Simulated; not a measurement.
# Nudged elastic band run: ClF₂H₄NTi

Input:

```yaml
crystal:
  periodic: [false, false, false]
  atoms:
    - { symbol: Ti, position_ang: [0.421574, -0.077055, -0.236327] }
    - { symbol: Cl, position_ang: [0.516588, -0.008494, 1.990249] }
    - { symbol: F, position_ang: [2.015551, -0.306808, -0.867304] }
    - { symbol: F, position_ang: [-0.347443, 1.364281, -0.805718] }
    - { symbol: "N", position_ang: [-0.578344, -1.485019, -0.800354] }
    - { symbol: H, position_ang: [-1.577765, -1.461465, -0.915994] }
    - { symbol: H, position_ang: [-0.206768, -2.397178, -1.006831] }
    - { symbol: H, position_ang: [-3.498788, -0.017539, 1.888039] }
    - { symbol: H, position_ang: [-2.784703, -0.025922, 2.10664] }
basis:
  gaussian: { orbitals: def2-SVP }
hamiltonian:
  xc: hf
neb:
  order_check: false
  images: 7
  f_tol: 0.05
  max_iterations: 60
  final_atoms:
    - { symbol: Ti, position_ang: [-0.33953374, 0.40462705, -0.7339272] }
    - { symbol: Cl, position_ang: [-0.65536375, -1.58315158, 3.07890772] }
    - { symbol: F, position_ang: [1.16815021, 0.83823914, 0.02591383] }
    - { symbol: F, position_ang: [-0.61522144, 0.97334101, -2.35829095] }
    - { symbol: "N", position_ang: [-0.71256958, -1.38256453, -0.58546237] }
    - { symbol: H, position_ang: [-0.39793785, -1.95717173, 0.179013] }
    - { symbol: H, position_ang: [-1.28010471, -1.91649805, -1.22145008] }
    - { symbol: H, position_ang: [-1.51854983, 1.11462604, 0.19646332] }
    - { symbol: H, position_ang: [-1.68896731, -0.90664635, 2.77123273] }
  initial_path:
    images:
      - { positions_ang: [[0.421574, -0.077055, -0.236327], [0.516588, -0.008494, 1.990249], [2.015551, -0.306808, -0.867304], [-0.347443, 1.364281, -0.805718], [-0.578344, -1.485019, -0.800354], [-1.577765, -1.461465, -0.915994], [-0.206768, -2.397178, -1.006831], [-3.498788, -0.017539, 1.888039], [-2.784703, -0.025922, 2.10664]] }
      - { positions_ang: [[0.31938838, -0.06074207, -0.17192211], [0.36473104, -0.00267989, 2.17748333], [1.95173657, -0.24113718, -0.78088014], [-0.46101999, 1.39532813, -0.76286734], [-0.67295623, -1.5348643, -0.77173446], [-1.56498964, -1.66755326, -0.69317306], [-0.37659559, -2.28392251, -1.18288261], [-3.10098899, -0.00731473, 1.56072548], [-2.49940355, -0.01231318, 1.97765091]] }
      - { positions_ang: [[0.21720276, -0.04442914, -0.10751722], [0.21287408, 0.00313422, 2.36471766], [1.88792213, -0.17546637, -0.69445629], [-0.57459699, 1.42637526, -0.72001669], [-0.76756845, -1.58470959, -0.74311491], [-1.55221429, -1.87364152, -0.47035212], [-0.54642319, -2.17066702, -1.35893422], [-2.70318997, 0.00290953, 1.23341196], [-2.21410409, 0.00129563, 1.84866183]] }
      - { positions_ang: [[0.11501715, -0.02811621, -0.04311233], [0.06101712, 0.00894833, 2.55195199], [1.8241077, -0.10979555, -0.60803243], [-0.68817398, 1.45742238, -0.67716603], [-0.86218068, -1.63455489, -0.71449537], [-1.53943893, -2.07972978, -0.24753118], [-0.71625078, -2.05741153, -1.53498582], [-2.30539096, 0.0131338, 0.90609843], [-1.92880464, 0.01490445, 1.71967274]] }
      - { positions_ang: [[0.01283153, -0.01180328, 0.02129256], [-0.09083984, 0.01476244, 2.73918632], [1.76029327, -0.04412474, -0.52160858], [-0.80175097, 1.48846951, -0.63431537], [-0.95679291, -1.68440019, -0.68587583], [-1.52666357, -2.28581805, -0.02471024], [-0.88607838, -1.94415604, -1.71103743], [-1.90759195, 0.02335807, 0.57878491], [-1.64350518, 0.02851327, 1.59068365]] }
      - { positions_ang: [[-0.07525979, 0.0923043, -0.16751238], [-0.23197082, -0.38471606, 2.82411667], [1.6122575, 0.17646623, -0.38472797], [-0.75511859, 1.35968739, -1.06530927], [-0.89573707, -1.60894127, -0.66077246], [-1.24448214, -2.20365647, 0.02622057], [-0.98458496, -1.93724154, -1.58864059], [-1.81033142, 0.29617506, 0.48320451], [-1.65487071, -0.20527664, 1.88582092]] }
      - { positions_ang: [[-0.16335111, 0.19641189, -0.35631732], [-0.3731018, -0.78419457, 2.90904702], [1.46422174, 0.3970572, -0.24784737], [-0.70848621, 1.23090526, -1.49630316], [-0.83468124, -1.53348236, -0.6356691], [-0.96230071, -2.12149489, 0.07715138], [-1.08309154, -1.93032704, -1.46624376], [-1.71307089, 0.56899205, 0.38762411], [-1.66623624, -0.43906654, 2.18095819]] }
      - { positions_ang: [[-0.25144243, 0.30051947, -0.54512226], [-0.51423277, -1.18367308, 2.99397737], [1.31618598, 0.61764817, -0.11096677], [-0.66185382, 1.10212313, -1.92729705], [-0.77362541, -1.45802344, -0.61056573], [-0.68011928, -2.03933331, 0.12808219], [-1.18159812, -1.92341254, -1.34384692], [-1.61581036, 0.84180904, 0.29204372], [-1.67760177, -0.67285645, 2.47609546]] }
      - { positions_ang: [[-0.33953374, 0.40462705, -0.7339272], [-0.65536375, -1.58315158, 3.07890772], [1.16815021, 0.83823914, 0.02591383], [-0.61522144, 0.97334101, -2.35829095], [-0.71256958, -1.38256453, -0.58546237], [-0.39793785, -1.95717173, 0.179013], [-1.28010471, -1.91649805, -1.22145008], [-1.51854983, 1.11462604, 0.19646332], [-1.68896731, -0.90664635, 2.77123273]] }
```

Run as:

```bash
$ dft run input.yaml --threads 2 --pin off --max-ram 3072MiB --backend cpu --events-out ev --progress --plain --runs-dir out
```

Output, in part (warnings, iteration lines, the closing report on the highest movable image, with atoms numbered from 0):

```
NEB end point (image 0): max|allowed force component| = 7.678e-3 eV/Å (the criterion of neb.relax_end_points is 1.000e-2)
NEB end point (image 8): max|allowed force component| = 4.952e-3 eV/Å (the criterion of neb.relax_end_points is 1.000e-2)
NEB iter   1: max|band force component| = 1.056e1 eV/Å  barrier→ = 4.6625 eV  barrier← = 3.3425 eV  Δτ_max = 0.2000 Å  (436 SCF iters)
NEB iter   2: max|band force component| = 2.422e0 eV/Å  barrier→ = 3.1023 eV  barrier← = 1.7823 eV  Δτ_max = 0.2000 Å  (300 SCF iters)
NEB iter   3: max|band force component| = 1.682e0 eV/Å  barrier→ = 2.4732 eV  barrier← = 1.1532 eV  Δτ_max = 0.2000 Å  (304 SCF iters)
NEB iter   4: max|band force component| = 1.129e0 eV/Å  barrier→ = 2.2593 eV  barrier← = 0.9393 eV  Δτ_max = 0.1993 Å  (303 SCF iters)
NEB iter   5: max|band force component| = 8.333e-1 eV/Å  barrier→ = 2.0717 eV  barrier← = 0.7517 eV  Δτ_max = 0.1973 Å  (303 SCF iters)
NEB iter   6: max|band force component| = 6.876e-1 eV/Å  barrier→ = 2.0347 eV  barrier← = 0.7147 eV  Δτ_max = 0.2000 Å  (305 SCF iters)
NEB iter   7: max|band force component| = 1.391e0 eV/Å  barrier→ = 2.0036 eV  barrier← = 0.6836 eV  Δτ_max = 0.1011 Å  (308 SCF iters)
NEB iter   8: max|band force component| = 7.630e-1 eV/Å  barrier→ = 2.0007 eV  barrier← = 0.6807 eV  Δτ_max = 0.1005 Å  (314 SCF iters)
NEB iter   9: max|band force component| = 2.964e-1 eV/Å  barrier→ = 1.9670 eV  barrier← = 0.6470 eV  CI = image 5  Δτ_max = 0.1981 Å  (313 SCF iters)
NEB iter  10: max|band force component| = 8.502e-1 eV/Å  barrier→ = 1.9769 eV  barrier← = 0.6569 eV  CI = image 5  Δτ_max = 0.0998 Å  (307 SCF iters)
NEB iter  11: max|band force component| = 6.627e-1 eV/Å  barrier→ = 1.9633 eV  barrier← = 0.6432 eV  CI = image 5  Δτ_max = 0.0995 Å  (309 SCF iters)
NEB iter  12: max|band force component| = 8.213e-1 eV/Å  barrier→ = 1.9844 eV  barrier← = 0.6644 eV  CI = image 5  Δτ_max = 0.1000 Å  (310 SCF iters)
NEB iter  13: max|band force component| = 9.005e-1 eV/Å  barrier→ = 1.9816 eV  barrier← = 0.6616 eV  CI = image 5  Δτ_max = 0.1973 Å  (309 SCF iters)
NEB iter  14: max|band force component| = 1.095e0 eV/Å  barrier→ = 2.0588 eV  barrier← = 0.7387 eV  CI = image 5  Δτ_max = 0.2000 Å  (305 SCF iters)
NEB iter  15: max|band force component| = 8.817e-1 eV/Å  barrier→ = 2.2136 eV  barrier← = 0.8936 eV  CI = image 5  Δτ_max = 0.1971 Å  (306 SCF iters)
NEB iter  16: max|band force component| = 9.799e-1 eV/Å  barrier→ = 2.2572 eV  barrier← = 0.9372 eV  CI = image 5  Δτ_max = 0.1015 Å  (309 SCF iters)
NEB iter  17: max|band force component| = 8.530e-1 eV/Å  barrier→ = 2.2198 eV  barrier← = 0.8998 eV  CI = image 5  Δτ_max = 0.1013 Å  (308 SCF iters)
NEB iter  18: max|band force component| = 3.803e-1 eV/Å  barrier→ = 2.1977 eV  barrier← = 0.8777 eV  CI = image 5  Δτ_max = 0.1998 Å  (313 SCF iters)
NEB iter  19: max|band force component| = 6.627e-1 eV/Å  barrier→ = 2.1664 eV  barrier← = 0.8464 eV  CI = image 5  Δτ_max = 0.1005 Å  (306 SCF iters)
NEB iter  20: max|band force component| = 7.498e-1 eV/Å  barrier→ = 2.1561 eV  barrier← = 0.8360 eV  CI = image 5  Δτ_max = 0.0501 Å  (313 SCF iters)
NEB iter  21: max|band force component| = 3.320e-1 eV/Å  barrier→ = 2.1446 eV  barrier← = 0.8245 eV  CI = image 5  Δτ_max = 0.1004 Å  (308 SCF iters)
NEB iter  22: max|band force component| = 1.579e-1 eV/Å  barrier→ = 2.1324 eV  barrier← = 0.8124 eV  CI = image 5  Δτ_max = 0.1994 Å  (302 SCF iters)
NEB iter  23: max|band force component| = 1.753e-1 eV/Å  barrier→ = 2.1281 eV  barrier← = 0.8081 eV  CI = image 5  Δτ_max = 0.1008 Å  (299 SCF iters)
NEB iter  24: max|band force component| = 1.483e-1 eV/Å  barrier→ = 2.1275 eV  barrier← = 0.8075 eV  CI = image 5  Δτ_max = 0.1012 Å  (308 SCF iters)
NEB iter  25: max|band force component| = 1.087e-1 eV/Å  barrier→ = 2.1272 eV  barrier← = 0.8072 eV  CI = image 5  Δτ_max = 0.1007 Å  (310 SCF iters)
NEB iter  26: max|band force component| = 7.355e-2 eV/Å  barrier→ = 2.1271 eV  barrier← = 0.8071 eV  CI = image 5  Δτ_max = 0.1000 Å  (310 SCF iters)
NEB iter  27: max|band force component| = 4.547e-2 eV/Å  barrier→ = 2.1270 eV  barrier← = 0.8070 eV  CI = image 5  Δτ_max = 0.0000 Å  (753 SCF iters)
Total energy: -42537.05091426 eV, -1563.2077884503 hartree
Atom 0 at    -0.463914     0.065581    -0.108989 Å, force    -0.001214    -0.011121    -0.006700 eV/Å
Atom 1 at    -0.008717    -0.933422     2.332582 Å, force    -0.002730     0.004876    -0.002407 eV/Å
Atom 2 at     1.214942     0.514010    -0.184792 Å, force     0.001628    -0.000085     0.001816 eV/Å
Atom 3 at    -1.227900     1.033248    -1.321930 Å, force     0.001361    -0.000900     0.000350 eV/Å
Atom 4 at    -0.921537    -1.604998    -0.668208 Å, force    -0.005105     0.009760    -0.008320 eV/Å
Atom 5 at    -1.442563    -1.768262    -1.513175 Å, force     0.000901    -0.000938     0.003076 eV/Å
Atom 6 at    -0.590774    -2.461141    -0.258237 Å, force     0.003708     0.002391     0.004926 eV/Å
Atom 7 at    -1.561236     0.693959     1.189315 Å, force    -0.000019    -0.001987     0.004185 eV/Å
Atom 8 at    -1.038400     0.045826     1.885834 Å, force     0.001471    -0.001997     0.003073 eV/Å
Dipole moment:    -0.353705    -0.425386    -0.114189 e Å
```

The run converged. The profile has 2 maxima (images 5, 7) with wells between them (image 6): this band takes more than one step, which may be the mechanism or a detour left from its start path. Neighbouring images differ by up to 1.4 eV, so the band resolves the path poorly. A vibrational analysis at the climbing image gives one clearly imaginary mode, 1254i cm⁻¹: a first-order saddle point. The orbitals stay closed-shell, which can raise the energy where a bond breaks towards radicals; this wasn't checked here.

Final band (atoms are numbered from 1 in the order of the input):

```
image  path coordinate (Å)  energy (kcal/mol)  Ti1–Cl2 (Å)  H8–H9 (Å)  Ti1–H8 (Å)
    0                 0.00                0.0         2.23       0.75        4.46
    1                 0.99                0.2         2.23       0.75        4.01
    2                 1.99                1.0         2.23       0.75        3.62
    3                 2.98                5.4         2.24       0.74        2.98
    4                 3.97               17.1         2.32       0.75        2.25
    5                 4.97               49.1         2.68       1.09        1.81
    6                 7.74               31.3         4.88       3.24        1.66
    7                10.52               33.7         4.53       3.30        1.66
    8                13.29               30.4         4.31       3.28        1.66
```

The run took 6.8 min on 2 threads of AMD EPYC 7R43 64-Core Processor (Zen 3), with other jobs on the host, peak memory 0.34 GiB.
